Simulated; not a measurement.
`CNBO` + H₂ → `BO` + CH₃NH₂  (hydrogenolysis of a B–N bond)

Gas-phase electronic energies from the program, PBE0-D4/def2-TZVP geometries. CBS: MP2 limit from def2 TZ/QZ plus the TZ coupled-cluster correction, frozen cores. This one scheme is used for every species. DFT in def2-TZVPP. HSE06 is defined as in plane-wave codes. One conformer a species, not always the lowest.

| level | ΔE (kcal/mol) | difference from CCSD(T)/CBS |
| --- | --- | --- |
| PBE-D4 | 26.3 | 1.2 |
| r2SCAN-D4 | 27.0 | 1.9 |
| PBE0-D4 | 25.7 | 0.6 |
| HSE06-D4 | 25.7 | 0.6 |
| BHLYP-D4 | 25.0 | -0.1 |
| ωB97X-V | 24.7 | -0.4 |
| ωB97M-V | 25.5 | 0.4 |
| PBE | 25.3 | 0.2 |
| BLYP | 23.9 | -1.2 |
| RPA@PBE/def2-TZVPP | 23.3 | -1.8 |
| MP2/def2-SVP | 27.7 | 2.6 |
| HF/def2-TZVPP | 20.8 | -4.3 |
| MP2/def2-TZVPP | 26.2 | 1.1 |
| CCSD/def2-TZVPP | 23.9 | -1.2 |
| SCS-MP2/def2-QZVPP | 24.7 | -0.4 |
| MP2/CBS(def2) | 26.4 | 1.3 |
| CCSD(T)/CBS | 25.1 | 0 |

(1) What do rigid-rotor, harmonic-oscillator terms from PBE0-D4/def2-TZVP frequencies (298.15 K, 1 bar) make of the CCSD(T)/CBS value? (An estimate is asked.)

Largest T1 diagnostic among the species: 0.014.

## Answers

(1) The program gave: ΔZPE = +3.9 kcal/mol, ΔH = +28.2 kcal/mol, ΔS = 45 J/(mol·K), ΔG = +25.0 kcal/mol.

In def2-TZVPP, CCSD(T) changes the Hartree–Fock value by +4.0 kcal/mol (the triples alone add +0.9 kcal/mol) and MP2 changes it by +5.4 kcal/mol. Leaving LDA and LC-ωPBE aside and taking each functional with its dispersion term where it has one, the values, not all of them listed here, spread over 2.3 kcal/mol, from B2PLYP to r2SCAN-D4. LDA lies +4.5 kcal/mol from PBE without D4. At CCSD(T), def2-SVP lies +1.1 kcal/mol from the extrapolated value and def2-TZVPP −0.2 kcal/mol.

CCSD(T)/CBS has its own doubt, a few kJ/mol and more with outer-core shells, so smaller differences from it don't rank the levels.

Wall-clock times of runs on species here (2 to 10 atoms): CCSD(T)/def2-SVP single point (4 runs), 0.1 to 1.4 s each; PBE0-D4/def2-TZVPP single point (4 runs), 0.05 to 1.1 s each; r2SCAN-D4/def2-TZVPP single point (4 runs), 0.2 to 2.1 s each; B97M-V/def2-TZVPP single point (4 runs), 0.15 to 3.6 s each; CCSD(T)/def2-TZVPP single point (4 runs), 0.1 to 25 s each; PBE0-D4/def2-TZVP vibrational analysis (4 runs), 0.15 to 44 s each. They ran on 2 threads of AMD EPYC 9B45 (where recorded). Some hosts were shared, so the times are rough. The program was a development build.
